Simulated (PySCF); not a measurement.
# Relativistic effects on the NMR shieldings of [InH4]-, [H4In]-

Geometry:
```tsv
atom	x (Å)	y (Å)	z (Å)
In1	0.015	-0.022	-0.013
H2	0.029	-0.061	1.780
H3	1.700	-0.068	-0.622
H4	-0.783	1.482	-0.572
H5	-0.886	-1.441	-0.635
```

Total charge -1.

Level of theory for the GIAO shieldings: PBE0/pcJ-1 (dyall-v2z on In), isolated molecule, Gaussian nuclear model, PBE0-D3(BJ)/def2-SVP geometry (PySCF 2.14.0).

Equivalent atoms are averaged.

Isotropic shieldings, without relativity:
```json
{"atoms": "In1", "σ (ppm)": "3281"}
{"atoms": "H2/H3/H4/H5", "σ (ppm)": "28.33"}
```

(1) Give the shieldings of the two-component calculation and the changes.

(2) How much does spin–orbit coupling lower the total energy, and what happens to the HOMO–LUMO gap?

Results:

(1) 
```
      atoms  place against the nearest atom past Zn  scalar change  spin change  σ, full (ppm)
        In1                                  itself            +25         +786           4092
H2/H3/H4/H5                                  bonded          -0.33        +0.17          28.17
```

Scalar change: spin-free X2C less non-relativistic. Spin change: spin–orbit X2C less spin-free X2C; at a heavy nucleus it also holds the spin-dependent field terms, which shield all compounds of the element alike (a few ppm at F already). At H2/H3/H4/H5 (bonded): shielded by 0.17 ppm, so its chemical shift falls against a spin-free estimate.

(2) With screened-nuclear spin–orbit coupling the energy falls by 19.9 eV, nearly all of it in the cores of the heavy atoms; the gap goes from 8.33 to 8.28 eV.

Timing: 3 timed runs behind this (PBE0/pcJ-1 In:dyall-v2z NMR shielding; inputs of 5 atoms) needed 7.4 to 27 s of wall time each, on one thread of Arm Neoverse V2. The hosts were shared with other jobs, which can slow a run.
